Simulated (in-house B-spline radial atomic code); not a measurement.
Ionisation energies along the 65-electron series, configuration 1s2 2s2 2p6 3s2 3p6 3d10 4s2 4p6 4d10 4f14 5s2 5p1/2(2) 5p3/2(1), as differences of self-consistent energies. Dirac energy differences include first-order Breit, QED and recoil terms. NIST's values go from ground level to ground level; the uncertainty of those that are theory runs from under 0.1 % in few-electron ions to several per cent in heavy many-electron ones. Computed with an all-electron radial atomic-structure program (B-spline basis): Dirac-Hartree-Fock, jj configuration that fills j = l - 1/2 first, finite nuclei.

For ions that NIST doesn't list, the configuration is carried over from the isoelectronic series.

A number in brackets counts the electrons of a j subshell.

```
  ion          configuration after  ionisation energy (eV)  IE/(q+1)² (eV)  -ε less Coulomb ΔSCF (eV)  Breit and QED recoil part (eV)  tabulated value (eV)    tabulated kind  computed minus tabulated (eV)
Am30+  [Kr] 4d10 4f14 5s2 5p1/2(2)                   959.0         0.99794                    0.44771                        -0.95025                   980  tabulated theory                          -21.0
Cm31+  [Kr] 4d10 4f14 5s2 5p1/2(2)                  1009.5         0.98582                    0.44919                         -1.0119                  1030  tabulated theory                          -20.5
Bk32+  [Kr] 4d10 4f14 5s2 5p1/2(2)                  1061.1         0.97442                    0.45076                         -1.0761                  1080  tabulated theory                          -18.9
Cf33+  [Kr] 4d10 4f14 5s2 5p1/2(2)                  1114.0         0.96366                    0.45241                         -1.1428                  1120  tabulated theory                           -6.0
Es34+  [Kr] 4d10 4f14 5s2 5p1/2(2)                  1168.0          0.9535                    0.45413                         -1.2121                  1180  tabulated theory                          -12.0
Fm35+  [Kr] 4d10 4f14 5s2 5p1/2(2)                  1223.3          0.9439                    0.45591                         -1.2839                  1230  tabulated theory                           -6.7
Md36+  [Kr] 4d10 4f14 5s2 5p1/2(2)                  1279.7          0.9348                    0.45775                         -1.3584                  1290  tabulated theory                          -10.3
No37+  [Kr] 4d10 4f14 5s2 5p1/2(2)                       ?               ?                          ?                               ?                     ?  tabulated theory                              ?
Lr38+  [Kr] 4d10 4f14 5s2 5p1/2(2)                  1396.2         0.91797                    0.46158                         -1.5156                  1410  tabulated theory                          -13.8
Rf39+  [Kr] 4d10 4f14 5s2 5p1/2(2)                       ?               ?                          ?                               ?                     -                 -                              -
Db40+  [Kr] 4d10 4f14 5s2 5p1/2(2)                       ?               ?                          ?                               ?                     -                 -                              -
Sg41+  [Kr] 4d10 4f14 5s2 5p1/2(2)                  1580.0          0.8957                    0.46764                         -1.7726                     -                 -                              -
Bh42+  [Kr] 4d10 4f14 5s2 5p1/2(2)                  1643.7         0.88896                    0.46973                         -1.8641                     -                 -                              -
Hs43+  [Kr] 4d10 4f14 5s2 5p1/2(2)                  1708.6         0.88253                    0.47186                         -1.9588                     -                 -                              -
Mt44+  [Kr] 4d10 4f14 5s2 5p1/2(2)                  1774.7         0.87639                      0.474                         -2.0566                     -                 -                              -
Ds45+  [Kr] 4d10 4f14 5s2 5p1/2(2)                  1842.0         0.87051                    0.47617                         -2.1577                     -                 -                              -
Rg46+  [Kr] 4d10 4f14 5s2 5p1/2(2)                  1910.5         0.86489                    0.47837                         -2.2619                     -                 -                              -
```

Task: Fill in the row of No37+.

Result: ionisation energy (eV): 1337.4; IE/(q+1)² (eV): 0.92617; -ε less Coulomb ΔSCF (eV): 0.45964; Breit and QED recoil part (eV): -1.4356; tabulated value (eV): 1350; computed minus tabulated (eV): -12.6.

Task: Fill in the row of Rf39+.

Result: ionisation energy (eV): 1456.3; IE/(q+1)² (eV): 0.91018; -ε less Coulomb ΔSCF (eV): 0.46356; Breit and QED recoil part (eV): -1.5984.

Task: Fill in the row of Db40+.

Result: ionisation energy (eV): 1517.5; IE/(q+1)² (eV): 0.90276; -ε less Coulomb ΔSCF (eV): 0.46558; Breit and QED recoil part (eV): -1.684.

Cost: 34 timed runs behind this took 0.61 to 2.4 s of wall time each (median 0.95 s), on one thread (processor not recorded).
